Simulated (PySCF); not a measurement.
C2H5BF2N2.
SMILES: `N#CC(F)(F)[BH2-][NH3+]`

Torsions of this conformer, `[N:1]#[C:2][C:3]([F:4])([F:5])[BH2-:6][NH3+:7]`: C2–C3–B6–N7 180°.

The closed-shell ground state was solved at several levels (PySCF, density fitting, gas phase, non-relativistic). One conformer (not necessarily the lowest) at the PBE0-D3(BJ)/def2-SVP geometry, without solvent, vibrations or thermal averaging.

```
             level  basis functions  HOMO (eV)  LUMO (eV)  gap (eV)  dipole (D)
     PBE0/pcSseg-2              322      -8.85      -0.81      8.04        8.04
PBE0/6-311+G(2d,p)              219      -8.88      -1.05      7.83        8.03
      KT3/pcSseg-1              144      -7.35      -1.40      5.95        7.87
     PBE0/IGLO-III              295      -8.85      -0.77      8.08        8.01
     PBE0/def2-SVP              123      -8.62       0.07      8.69        8.03
  PBE0/aug-cc-pVDZ              206      -8.83      -1.15      7.68        7.97
     BP86/pcSseg-1              144      -7.35      -1.17      6.18        8.03
       PBE0/STO-3G               40      -4.44       4.36      8.80        8.54
       HF/pcSseg-1              144     -12.47       2.73     15.20        8.29
      PBE0/cc-pVDZ              123      -8.50       0.08      8.58        7.97
     BLYP/pcSseg-1              144      -7.14      -1.23      5.91        7.95
     PBE0/pcSseg-1              144      -8.82      -0.29      8.53        8.08
BHandHLYP/pcSseg-1              144     -10.31       0.42     10.73        8.13
```

Estimate the row for PBE0/6-31G, a basis of 73 functions; the other rows only guide the guess.

HOMO -8.57 eV, LUMO 0.35 eV, gap 8.92 eV, dipole 8.09 D.

Over all these levels, which gives the widest orbital gap and which the narrowest?

HF/pcSseg-1 (Hartree–Fock, all exact exchange) has the widest, 15.20 eV, and BLYP/pcSseg-1 (GGA) the narrowest, 5.91 eV. The two share the basis. From the narrowest to the widest the HOMO moves by -5.33 eV and the LUMO by +3.96 eV.

How much does the basis alone move the frontier levels among the 9 PBE0 rows (the withheld one included)?

The HOMO by 4.44 eV and the LUMO by 5.51 eV. By rising basis size (HOMO, LUMO in eV): STO-3G -4.44, 4.36; 6-31G -8.57, 0.35; def2-SVP -8.62, 0.07; cc-pVDZ -8.50, 0.08; pcSseg-1 -8.82, -0.29; aug-cc-pVDZ -8.83, -1.15; 6-311+G(2d,p) -8.88, -1.05; IGLO-III -8.85, -0.77; pcSseg-2 -8.85, -0.81.

In the pcSseg-1 basis, how does the gap go with the fixed share of exact exchange?

BLYP (0 %) 5.91 eV; KT3 (0 %) 5.95 eV; BP86 (0 %) 6.18 eV; PBE0 (25 %) 8.53 eV; BHandHLYP (50 %) 10.73 eV; HF (100 %) 15.20 eV. Each rise in the share widens the gap here.

How far do the dipole and the HOMO energy spread over the levels?

The dipole runs from 7.87 to 8.54 D (mean 8.07 D) and the HOMO from -12.47 to -4.44 eV.

Cost: 14 timed runs behind this (inputs of 12 atoms) needed 2.2 to 35 s of wall time each (median 10 s), on one thread of Intel Xeon 6975P-C. Among them: PBE0/STO-3G NMR shielding, 2.2 s; PBE0/def2-SVP NMR shielding, 7.5 s; PBE0/pcSseg-1 NMR shielding, 7.9 s; BLYP/pcSseg-1 NMR shielding, 13 s; PBE0/aug-cc-pVDZ NMR shielding, 16 s; PBE0/pcSseg-2 NMR shielding, 35 s. This isn't a like-for-like benchmark. The hosts were shared with other jobs.
